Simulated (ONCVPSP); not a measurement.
## Varying the ONCV potential for At (Z = 85)

Base potential:

At, optimised norm-conserving Vanderbilt (ONCV), made with ONCVPSP 4.0.1 (LDA (Perdew-Zunger), fully relativistic). Core [Xe] 4f14, reference 5d10 6s2 6p4 (charge +1). Waves: 6s: rc 1.60 bohr, ncon 4, nbas 8, qcut 3.1 1/bohr, 2 projectors, debl 0.8 Ha; 6p: rc 2.20 bohr, ncon 5, nbas 9, qcut 3.3 1/bohr, 3 projectors, debl 3.4 Ha; 5d: rc 1.30 bohr, ncon 3, nbas 8, qcut 12.2 1/bohr, 2 projectors, debl 2.1 Ha. Local part: polynomial inside 1.15 bohr (lpopt 4, dvloc0 0 Ha). Core correction: Teter function, fcfact 5.75, rcfact 1.5.

Open shells are filled in proportion to 2j + 1.

In the s channel the program set the typed energies aside and used -1.030, 0.250 Ha.

Cutoffs, loose and tight: the cutoffs (Ha) at which the residual kinetic energy of the hardest occupied pseudo-wave falls to 1 and 0.1 mHa per electron. They do not see the model core or the augmentation charge, which bear on the density cutoff. Test errors are all-electron minus pseudo excitation energies from the reference, over the configurations 5d10 6s2 6p5; 5d10 6s2 6p3; 5d10 6s2 6p2; 5d10 6s2 6p4.5. A dash means not determined; rows that change the core or the reference have their own tests.

A true bound ghost makes a file unfit for plane-wave use even where its test errors are small: the radial tests pick states by their node count and pass the ghost by.

```tsv
change	outcome	cutoff, loose	cutoff, tight	bound ghosts	GHOST(+) flags above zero	largest test error (meV)
base	generated, projector energies reset by the program	30 Ha	51 Ha	s	p3/2, p1/2	+1.1
core correction Teter function, fcfact 5.75, rcfact 0.92	generated, projector energies reset by the program	30 Ha	51 Ha	s	p3/2, p1/2	+8.6
core correction Teter function, fcfact 5.75, rcfact 1.06	generated, projector energies reset by the program	30 Ha	51 Ha	s	p3/2, p1/2	+8.5
core correction Teter function, fcfact 5.75, rcfact 1.18	generated, projector energies reset by the program	30 Ha	51 Ha	s	p3/2, p1/2	+8.3
core correction Teter function, fcfact 5.75, rcfact 1.32	generated, projector energies reset by the program	30 Ha	51 Ha	s	p3/2, p1/2	+7.1
core correction Teter function, fcfact 5.75, rcfact 1.42	generated, projector energies reset by the program	30 Ha	51 Ha	s	p3/2, p1/2	+4.8
core correction Teter function, fcfact 5.75, rcfact 1.54	generated, projector energies reset by the program	30 Ha	51 Ha	s	p3/2, p1/2	-1.6
core correction Teter function, fcfact 5.75, rcfact 1.8	generated, projector energies reset by the program	30 Ha	51 Ha	s	p3/2, p1/2	-44
core correction Teter function, fcfact 5.75, rcfact 2.02	generated, projector energies reset by the program	30 Ha	51 Ha	s	p3/2, p1/2	-128
```

Task: What comes out with this change to the base: core correction Teter function, fcfact 5.75, rcfact 1.92?

Result: outcome: generated, projector energies reset by the program; cutoff, loose: 30 Ha; cutoff, tight: 51 Ha; bound ghosts: s; GHOST(+) flags above zero: p3/2, p1/2; largest test error (meV): -84.

Task: What comes out with this change to the base: core correction Teter function, fcfact 5.75, rcfact 1.66?

Result: outcome: generated, projector energies reset by the program; cutoff, loose: 30 Ha; cutoff, tight: 51 Ha; bound ghosts: s; GHOST(+) flags above zero: p3/2, p1/2; largest test error (meV): -15.

Reading the sweep of the rcfact (base included, trends over the rows without a ghost): Bound ghosts are found at 0.92, 1.06, 1.18, 1.32, 1.42, 1.5, 1.54, 1.66, 1.8, 1.92, 2.02. Every judged row has one, so this setting neither creates nor removes them.

Time and hardware: 10 timed runs behind this took 6.2 to 6.3 s of wall time each (median 6.3 s), on one thread (processor not recorded).
